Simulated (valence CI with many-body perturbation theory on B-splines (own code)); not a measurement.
E1 line list for Ds103+

Level of theory: valence CI with perturbative core correlation (CI+MBPT): five valence electrons over a frozen Dirac-Fock core [He], radial functions for each j: 11 s, 11 p, 10 d, 8 f, 5 g, 2 h, with the one-electron correlation potential Σ1 (screened to all orders), the two-electron term Σ2, the three-electron term Σ3, Breit, model QED; selected single and double excitations, second order for the rest, scaled by the run's own slope (own B-spline code, finite nucleus).

The last digits are not significant, and no measured levels were compared; by estimate large intervals hold to a few tenths of a per cent, small ones and those within an open d or f shell to about a per cent. Among the levels kept, up to 5000 cm⁻¹ of a level comes from second order outside the variational space, and about a tenth of that is noise between levels of different J, which matters for small intervals.

Lines 51 to 100 of 600 in falling wavelength, among levels below 289820 × 10³ cm⁻¹, chosen from the strongest by gf and those to the six lowest levels. Wavelengths and rates use the calculated energies. Electric multipoles are in the length gauge, E1 and E2 with the static RPA response of the core. Weak lines are less certain than strong ones. Lines between different terms over intervals too small for the method are left out, as are lines whose strength nearly cancels. The highest levels of a list are the least certain.

Levels are named by their leading jj configuration (3d3/2^4 stands for four electrons in 3d with j = 3/2), which in mixed levels can hold well under half, so a name can repeat and another be missing. Letters in brackets count levels of one name in rising energy.

```
λ vac (nm)                               Upper                               Lower   A (s⁻¹)  S (a.u.) with core polarisation  S without
     2.312      (2s 2p1/2^2 2p3/2 3d3/2) J=7/2  (2s^2 2p1/2 2p3/2 3d3/2) J=5/2 [b]  2.98e+10                         1.45e-03   1.45e-03
     2.300      (2s 2p1/2^2 2p3/2 3d5/2) J=9/2      (2s^2 2p1/2 2p3/2 3d5/2) J=9/2  2.42e+10                         1.45e-03   1.45e-03
     2.285  (2s 2p1/2^2 2p3/2 3d5/2) J=7/2 [a]  (2s^2 2p1/2 2p3/2 3d5/2) J=7/2 [b]  2.30e+10                         1.08e-03   1.09e-03
     2.274  (2s 2p1/2^2 2p3/2 3d5/2) J=7/2 [a]  (2s^2 2p1/2 2p3/2 3d5/2) J=5/2 [b]  4.46e+10                         2.07e-03   2.07e-03
     2.265      (2s 2p1/2^2 2p3/2 3d5/2) J=9/2  (2s^2 2p1/2 2p3/2 3d5/2) J=7/2 [a]  6.30e+10                         3.61e-03   3.62e-03
     2.262         (2s 2p1/2^2 2p3/2 3s) J=5/2         (2s^2 2p1/2 2p3/2 3s) J=5/2  2.76e+10                         9.45e-04   9.47e-04
     2.255            (2s 2p1/2 2p3/2^3) J=5/2                (2s^2 2p3/2^3) J=3/2  3.66e+10                         1.24e-03   1.24e-03
     2.248      (2s 2p1/2^2 2p3/2 3p3/2) J=7/2      (2s^2 2p1/2 2p3/2 3p3/2) J=7/2  2.24e+10                         1.01e-03   1.01e-03
     2.233  (2s 2p1/2^2 2p3/2 3p3/2) J=5/2 [a]  (2s^2 2p1/2 2p3/2 3p3/2) J=3/2 [b]  1.92e+10                         6.33e-04   6.34e-04
     2.233  (2s 2p1/2^2 2p3/2 3d3/2) J=5/2 [a]  (2s^2 2p1/2 2p3/2 3d3/2) J=3/2 [a]  2.06e+10                         6.78e-04   6.78e-04
     2.230      (2s 2p1/2^2 2p3/2 3d3/2) J=7/2      (2s^2 2p1/2 2p3/2 3d3/2) J=7/2  2.68e+10                         1.17e-03   1.17e-03
     2.224      (2s 2p1/2^2 2p3/2 3p3/2) J=7/2  (2s^2 2p1/2 2p3/2 3p3/2) J=5/2 [a]  2.16e+10                         9.37e-04   9.39e-04
     2.222  (2s 2p1/2^2 2p3/2 3d5/2) J=5/2 [a]  (2s^2 2p1/2 2p3/2 3d5/2) J=3/2 [a]  2.72e+10                         8.82e-04   8.83e-04
     2.221         (2s 2p1/2^2 2p3/2 3s) J=5/2     (2s^2 2p1/2 2p3/2 3s) J=3/2 [a]  2.45e+10                         7.96e-04   7.97e-04
     2.213  (2s 2p1/2^2 2p3/2 3d3/2) J=5/2 [a]  (2s^2 2p1/2 2p3/2 3d3/2) J=5/2 [a]  2.90e+10                         9.29e-04   9.31e-04
     2.202  (2s 2p1/2^2 2p3/2 3d5/2) J=5/2 [a]  (2s^2 2p1/2 2p3/2 3d5/2) J=5/2 [a]  3.11e+10                         9.85e-04   9.86e-04
     2.186      (2s 2p1/2^2 2p3/2 3d5/2) J=1/2  (2s^2 2p1/2 2p3/2 3d5/2) J=3/2 [b]  6.54e+10                         6.74e-04   6.75e-04
     2.171      (2s 2p1/2^2 2p3/2 3p1/2) J=5/2      (2s^2 2p1/2 2p3/2 3p1/2) J=5/2  3.04e+10                         9.21e-04   9.23e-04
     2.158  (2s 2p1/2^2 2p3/2 3p3/2) J=3/2 [a]  (2s^2 2p1/2 2p3/2 3p3/2) J=3/2 [a]  3.17e+10                         6.28e-04   6.29e-04
     2.125  (2s 2p1/2^2 2p3/2 3p1/2) J=3/2 [a]  (2s^2 2p1/2 2p3/2 3p1/2) J=3/2 [a]  3.71e+10                         7.04e-04   7.04e-04
     2.123  (2s 2p1/2^2 2p3/2 3d5/2) J=3/2 [a]  (2s^2 2p1/2 2p3/2 3d5/2) J=5/2 [a]  4.20e+10                         7.92e-04   7.94e-04
     2.117  (2s 2p1/2^2 2p3/2 3p1/2) J=3/2 [a]      (2s^2 2p1/2 2p3/2 3p1/2) J=1/2  3.86e+10                         7.22e-04   7.23e-04
     2.030          (2s 2p1/2^2 2p3/2^2) J=5/2          (2s^2 2p1/2 2p3/2^2) J=5/2  4.12e+10                         1.02e-03   1.02e-03
     1.989          (2s 2p1/2^2 2p3/2^2) J=5/2          (2s^2 2p1/2 2p3/2^2) J=3/2  5.14e+10                         1.20e-03   1.20e-03
     1.982      (2s 2p1/2^2 2p3/2 3d5/2) J=1/2  (2s 2p1/2^2 2p3/2 3p3/2) J=1/2 [b]  8.10e+10                         6.22e-04   6.22e-04
     1.946          (2s^2 2p1/2^2 5f7/2) J=7/2  (2s 2p1/2^2 2p3/2 3p3/2) J=5/2 [b]  2.25e+10                         6.53e-04   6.53e-04
     1.944          (2s^2 2p1/2^2 5d3/2) J=3/2          (2s^2 2p1/2^2 5p1/2) J=1/2  8.46e+12                         1.23e-01   1.23e-01
     1.911          (2s^2 2p1/2^2 5p3/2) J=3/2             (2s^2 2p1/2^2 5s) J=1/2  9.25e+12                         1.27e-01   1.27e-01
     1.838               (2p1/2 2p3/2^4) J=1/2                  (2s 2p3/2^4) J=1/2  1.24e+11                         7.63e-04   7.64e-04
     1.821  (2s 2p1/2^2 2p3/2 3d5/2) J=3/2 [b]      (2s^2 2p1/2 2p3/2 3d5/2) J=1/2  1.62e+11                         1.93e-03   1.93e-03
     1.807  (2s 2p1/2^2 2p3/2 3d5/2) J=7/2 [b]  (2s^2 2p1/2 2p3/2 3d5/2) J=5/2 [b]  7.09e+10                         1.65e-03   1.65e-03
     1.801  (2s 2p1/2^2 2p3/2 3d5/2) J=3/2 [b]  (2s^2 2p1/2 2p3/2 3d5/2) J=3/2 [b]  7.25e+10                         8.35e-04   8.36e-04
     1.795             (2p1/2^2 2p3/2^3) J=3/2            (2s 2p1/2 2p3/2^3) J=1/2  5.15e+10                         5.88e-04   5.89e-04
     1.787             (2p1/2^2 2p3/2^3) J=3/2        (2s 2p1/2 2p3/2^3) J=3/2 [b]  7.55e+10                         8.50e-04   8.51e-04
     1.781        (2s 2p1/2 2p3/2^3) J=3/2 [b]                (2s^2 2p3/2^3) J=3/2  5.38e+10                         6.00e-04   6.01e-04
     1.781          (2s 2p1/2^2 2p3/2^2) J=1/2          (2s^2 2p1/2 2p3/2^2) J=1/2  1.33e+11                         7.39e-04   7.40e-04
     1.772          (2s 2p1/2^2 2p3/2^2) J=3/2          (2s^2 2p1/2 2p3/2^2) J=1/2  3.28e+06                         3.60e-08   3.60e-08
     1.759  (2s 2p1/2^2 2p3/2 3d5/2) J=5/2 [b]  (2s^2 2p1/2 2p3/2 3d5/2) J=7/2 [b]  8.40e+10                         1.35e-03   1.36e-03
     1.752  (2s 2p1/2^2 2p3/2 3d5/2) J=5/2 [b]  (2s^2 2p1/2 2p3/2 3d5/2) J=5/2 [b]  5.79e+10                         9.23e-04   9.24e-04
     1.746         (2s 2p1/2^2 2p3/2 3s) J=1/2     (2s^2 2p1/2 2p3/2 3s) J=3/2 [b]  9.45e+10                         4.96e-04   4.97e-04
     1.734  (2s 2p1/2^2 2p3/2 3d3/2) J=5/2 [b]      (2s^2 2p1/2 2p3/2 3d3/2) J=7/2  9.86e+10                         1.52e-03   1.52e-03
     1.714  (2s^2 2p1/2 2p3/2 3d5/2) J=3/2 [b]  (2s^2 2p1/2 2p3/2 3p3/2) J=1/2 [b]  6.64e+11                         6.60e-03   6.60e-03
     1.713  (2s 2p1/2^2 2p3/2 3d5/2) J=7/2 [b]      (2s^2 2p1/2 2p3/2 3d5/2) J=9/2  9.29e+10                         1.84e-03   1.85e-03
     1.712  (2s 2p1/2^2 2p3/2 3d5/2) J=5/2 [b]  (2s^2 2p1/2 2p3/2 3d5/2) J=3/2 [a]  3.97e+11                         5.90e-03   5.90e-03
     1.712  (2s^2 2p1/2 2p3/2 3d5/2) J=5/2 [a]  (2s^2 2p1/2 2p3/2 3p3/2) J=5/2 [b]  3.34e+11                         4.97e-03   4.97e-03
     1.709  (2s 2p1/2^2 2p3/2 3d3/2) J=3/2 [b]  (2s^2 2p1/2 2p3/2 3d3/2) J=5/2 [a]  6.98e+10                         6.88e-04   6.89e-04
     1.704  (2s^2 2p1/2 2p3/2 3d5/2) J=5/2 [a]  (2s^2 2p1/2 2p3/2 3p3/2) J=3/2 [b]  1.03e+11                         1.51e-03   1.51e-03
     1.702  (2s 2p1/2^2 2p3/2 3p3/2) J=5/2 [b]      (2s^2 2p1/2 2p3/2 3p3/2) J=7/2  7.65e+10                         1.12e-03   1.12e-03
     1.701  (2s^2 2p1/2 2p3/2 3d5/2) J=3/2 [a]  (2s^2 2p1/2 2p3/2 3p3/2) J=5/2 [b]  1.03e+11                         1.00e-03   1.00e-03
     1.696      (2s^2 2p1/2 2p3/2 3d5/2) J=1/2  (2s^2 2p1/2 2p3/2 3p3/2) J=1/2 [b]  8.95e+11                         4.31e-03   4.31e-03
```

Timing: the calculation behind this took 87 s on one thread of Arm Neoverse V1. The host was shared, so the time is rough.
